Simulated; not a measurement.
Calculated with an electronic-structure code (gas phase, PBE0-D4/def2-TZVP geometries, no zero-point term in ΔE). CBS: MP2 limit from def2 TZ/QZ plus the TZ coupled-cluster correction, frozen cores. Functionals use def2-TZVPP. B3LYP here is the variant with VWN-RPA as its local correlation; programs differ in this. Elements past krypton have def2 core potentials. For Te outer-core shells are correlated without core-valence functions, which leaves a few kJ/mol of doubt a bond. One conformer a species, not always the lowest.

Consider the ligand exchange at a B–Te bond: `CC[Te]B(O)O` + `O=C/C=C\O` → `O[B-]1(O)OC=CC=[O+]1` + `CC[TeH]`.

| level | ΔE (kJ/mol) |
| --- | --- |
| PBE-D4 | -32.2 |
| r2SCAN-D4 | -48.4 |
| PBE0-D4 | -44.1 |
| r2SCAN | -48.1 |
| B3LYP | -45.4 |
| HF/def2-TZVPP | -71.9 |
| CCSD/def2-TZVPP | -54.9 |
| MP2/def2-QZVPP | -37.4 |

Q: What does CCSD(T)/CBS give? (An estimate is asked.)

A: the program gave: -44.0 kJ/mol. The listed levels differ from it by 11.8, -4.4, -0.1, -4.1, -1.4, -27.9, -10.9, 6.6 kJ/mol.

Largest T1 diagnostic among the species: 0.018.

In def2-TZVPP, CCSD(T) changes the Hartree–Fock value by +21.5 kJ/mol (the triples alone add +4.5 kJ/mol) and MP2 changes it by +30.7 kJ/mol. From PBE to PBE0 (25 % exact exchange), in def2-TZVPP and without D4, ΔE moves by −12.3 kJ/mol.

CCSD(T)/CBS has its own doubt, a few kJ/mol and more with outer-core shells, so smaller differences from it don't rank the levels.

Wall-clock times of runs on species here (9 to 13 atoms): PBE-D4/def2-TZVPP single point (4 runs), 2.3 to 8.5 s each on 2 threads, plus one NVIDIA H100 GPU for 2 of the runs; PBE0-D4/def2-TZVP vibrational analysis (2 runs), 84 s to 2 min each on 2 threads. The processor was AMD EPYC 7R13 (where recorded). Some hosts and some GPUs were shared with other jobs. The program was a development build.
